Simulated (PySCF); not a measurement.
Unknown compound

Molecular formula: C5H13N3Si2. Simulated spectra:

1H NMR (500 MHz, computed): δ 8.04 (s, 1H), 4.55 (s, 3H), 0.54 (s, 9H).

13C{1H} NMR (computed): δ 149.1 (CH), 140.9 (C), 0.3 (CH3).

[PySCF 2.14.0 with density-fitted response routines: GFN2-xTB geometry; shielding tensors at PBE0/pcSseg-1 (GIAO); one averaged value for each set of equivalent atoms; single conformer; in vacuum; non-relativistic Hamiltonian]

Chemical shifts δ = σref − σ; TMS for 1H (σ = 31.72 ppm), 13C (σ = 186.93 ppm), all at this level.

Problem. Which of these isomers gave the spectra?
A. C[Si](C)(C)n1cnc([SiH3])n1
B. C[Si](C)(C)n1nncc1[SiH3]
C. C[Si](C)(C)n1ncc([SiH3])n1

Solution. C. 

Rings plus π bonds: 3 (1 ring in the answer). 3 carbon signals for 5 carbons: some carbons are equivalent by symmetry or fast rotation. Carbon types of the structure: 1 × C, 1 × CH, 3 × CH3, leaving 3 H on heteroatoms. δC 149.1: aromatic CH next to a ring nitrogen; the adjacent pyridine-type nitrogen withdraws density from it. δC 140.9: substituted aromatic carbon next to a ring nitrogen. δC 0.3: methyl carbon bonded to Si; an electropositive neighbour leaves it electron-rich and shielded. δH 8.04: hydrogen on an aromatic CH next to a ring nitrogen; ring current plus the neighbouring ring nitrogen. δH 0.54: hydrogen on a methyl carbon bonded to Si; an electropositive neighbour shields it, as in TMS itself.

The others: C[Si](C)(C)n1nncc1[SiH3] has carbons computed at 149.2, 132.2, 1.0; C[Si](C)(C)n1cnc([SiH3])n1 has carbons computed at 165.4, 152.9, 0.1.

Shifts are as computed. Against solution values, carbons near 30 ppm lie about +3 ppm off and those near 130 ppm about +5 ppm. Of 1211 compounds with measured shifts, 218 miss one by over three times the rms of a fit or turn the order of signals round; such compounds aren't used in these exercises. Multiplicities follow the n + 1 count of equivalent neighbours, as no J values were calculated; m marks all less simple cases, F and P coupling included.

Timing: 3 timed runs behind this (PBE0/pcSseg-1 NMR shielding; inputs of 23 atoms) needed 42 s to 2.9 min of wall time each, on one thread of Arm Neoverse V1 (where recorded). Some hosts were shared with other jobs, which can slow a run.
